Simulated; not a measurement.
Question: Predict a relaxed structure of Eu(fmdH)3 (C₃H₉EuN₆), charge 0, septet, at PBE-D4/def2-SVP.

Answer: 
Cartesian coordinates in Å:
```
Eu 0.1720 0.1211 -0.0426
N -1.1074 0.6383 2.0151
C -0.9199 -0.5882 2.5054
N 0.0126 -1.3603 1.9506
H -1.8822 1.1330 2.4654
H -1.5462 -0.9663 3.3535
H 0.0322 -2.3061 2.3416
N 1.2594 2.2685 -0.6775
C 2.4864 1.7500 -0.6253
N 2.6238 0.4630 -0.3055
H 1.2531 3.2544 -0.9528
H 3.3837 2.3822 -0.8484
H 3.6013 0.1617 -0.2706
N -1.8545 0.0643 -1.4866
C -1.6003 -1.1854 -1.8705
N -0.3871 -1.6899 -1.6389
H -2.8293 0.3377 -1.6367
H -2.3929 -1.8061 -2.3612
H -0.3047 -2.6720 -1.9151
```
Point group C2 (tolerance 0.1 Å). The metal has 6 neighbours: N 2.48 Å, N 2.49 Å, N 2.49 Å, N 2.49 Å, N 2.49 Å, N 2.48 Å. This is one stationary point.

In the def2 sets Eu takes a core potential; there is no spin–orbit coupling. With an open 4f shell the SCF may have ended on a state above the lowest. The charge 0 septet is spin-contaminated (final ⟨S²⟩ up to 12.37, 12.00 for a pure state).

Timing: the PBE-D4/def2-SVP relaxation behind this (19 atoms in its input) took 2.3 min (wall time) on 4 threads of Intel Xeon at 2.7 GHz. The command was `dft run in.yaml --threads 4 --pin off --events-out ev --progress --plain --max-ram 6963MiB`. The host was shared with other jobs. The program was a development build.
